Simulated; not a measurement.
Reactions of AlFH₅NSi, SMILES `[NH2][Al]([F])[SiH3]`.

Isolated molecules relaxed with PBE0-D4/def2-TZVP; ΔE leaves out vibrations. CBS: MP2 limit from def2 TZ/QZ plus the TZ coupled-cluster correction, frozen cores. This one scheme is used for every species. Elements past krypton have def2 core potentials. For Br, Ga, I outer-core shells are correlated without core-valence functions, which leaves a few kJ/mol of doubt a bond. Scalar relativity is left out up to krypton. Each species was taken in one conformer, which may not be the lowest.

Problem. Order these by ΔE at CCSD(T)/CBS, lowest first. (Best estimate.)
A. `[NH2][Al]([F])[SiH3]` + `C[SiH2]C(C)S` → `C[SiH2][Al]([F])[SiH3]` + `CC(N)S`
B. `[NH2][Al]([F])[SiH3]` + `[OH][GaH][Cl]` → `[NH2][Al]([OH])[F]` + `[SiH3][GaH][Cl]`
C. `[NH2][Al]([F])[SiH3]` + `C=C[SiH2]I` → `C=[CH][Al]([F])[SiH3]` + `N[SiH2]I`
D. `[NH2][Al]([F])[SiH3]` + `O[SiH2]CBr` → `[NH2][Al]([SiH3])[SiH2]O` + `FCBr`
E. `[NH2][Al]([F])[SiH3]` + HCl → `[NH2][Al]([F])[Cl]` + SiH₄

Solution. E (-152.4 kJ/mol), B (-74.5 kJ/mol), C (+37.0 kJ/mol), A (+165.9 kJ/mol), D (+295.9 kJ/mol).

Largest T1 diagnostic: 0.013, for `[OH][GaH][Cl]`.

Wall times of runs on species here: PBE0-D4/def2-TZVP vibrational analysis (13 runs), 1.5 s to 4 min each. They ran on 2 to 4 threads of various AMD EPYC, Arm Neoverse and Intel Xeon processors (where recorded). Some shared hosts; development build.
